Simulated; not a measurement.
Neutral tellurium, 52 electrons, occupied as [Kr] 4d10 5s2 5p4.

All-electron calculation, Dirac Kohn-Sham, PBE, spin-unpolarised, spherical densities, finite nucleus; open shells fill j = l - 1/2 first; Fermi nuclear charge, rms radius 4.7423 fm. Program: a radial shooting solver on a logarithmic mesh with Libxc functionals.

Energy parts (hartree):
total: -6796.61316
kinetic: 7187.39206
electron-nucleus: -16510.61006
Hartree: 2702.66551
exchange-correlation: -176.06066

Orbitals (lengths in bohr, moments of r in powers of bohr; <r^-3> diverges for s and p1/2):
1s1/2: occ. 2; eigenvalue (hartree) -1161.436; <r^4> 2.872e-06; <r^2> 0.001048; small-component weight 3.66e-02
2s1/2: occ. 2; eigenvalue (hartree) -178.0440; <r^4> 0.0004916; <r^2> 0.01688; small-component weight 7.80e-03
2p1/2: occ. 2; eigenvalue (hartree) -166.8167; <r^4> 0.0003149; <r^2> 0.01250; small-component weight 7.83e-03
2p3/2: occ. 4; eigenvalue (hartree) -156.7296; <r^4> 0.0003752; <r^2> 0.01379; <r^-3> 4906; small-component weight 7.45e-03
3s1/2: occ. 2; eigenvalue (hartree) -35.42713; <r^4> 0.02142; <r^2> 0.1185; small-component weight 2.29e-03
3p1/2: occ. 2; eigenvalue (hartree) -30.81019; <r^4> 0.02054; <r^2> 0.1133; small-component weight 2.24e-03
3p3/2: occ. 4; eigenvalue (hartree) -28.93015; <r^4> 0.02353; <r^2> 0.1215; <r^-3> 933.7; small-component weight 2.13e-03
3d3/2: occ. 4; eigenvalue (hartree) -20.78590; <r^4> 0.01947; <r^2> 0.1030; <r^-3> 148.5; small-component weight 2.01e-03
3d5/2: occ. 6; eigenvalue (hartree) -20.39279; <r^4> 0.02032; <r^2> 0.1054; <r^-3> 137.8; small-component weight 1.98e-03
4s1/2: occ. 2; eigenvalue (hartree) -6.02814; <r^4> 0.6463; <r^2> 0.6611; small-component weight 6.43e-04
4p1/2: occ. 2; eigenvalue (hartree) -4.44154; <r^4> 0.8235; <r^2> 0.7331; small-component weight 5.81e-04
4p3/2: occ. 4; eigenvalue (hartree) -4.08471; <r^4> 0.9491; <r^2> 0.7864; <r^-3> 177.3; small-component weight 5.48e-04
4d3/2: occ. 4; eigenvalue (hartree) -1.55463; <r^4> 2.112; <r^2> 1.095; <r^-3> 20.84; small-component weight 4.05e-04
4d5/2: occ. 6; eigenvalue (hartree) -1.50074; <r^4> 2.228; <r^2> 1.124; <r^-3> 19.13; small-component weight 3.96e-04
5s1/2: occ. 2; eigenvalue (hartree) -0.55035; <r^4> 38.72; <r^2> 4.961; small-component weight 9.94e-05
5p1/2: occ. 2; eigenvalue (hartree) -0.23551; <r^4> 105.1; <r^2> 7.788; small-component weight 6.38e-05
5p3/2: occ. 2; eigenvalue (hartree) -0.20660; <r^4> 129.9; <r^2> 8.622; <r^-3> 14.09; small-component weight 5.76e-05

The highest occupied level is 5p3/2 at -5.622 eV. The density falls to 0.001 e/bohr^3 at r = 4.61 bohr. The electron density at the nucleus is 2.28e+05 e/bohr^3. For comparison, the ionisation energy in NIST's Atomic Spectra Database is 9.010 eV (measured). In exact Kohn-Sham theory the highest level is minus the ionisation energy, but local and semilocal functionals leave it too shallow, through self-interaction and a potential that decays too fast; potentials with the right tail come closer.

Beside tabulated values, note that spin-unpolarised runs miss the spin-polarisation part of the exchange energy of open shells.

The run behind this took 0.13 s of wall time on one thread (processor not recorded).
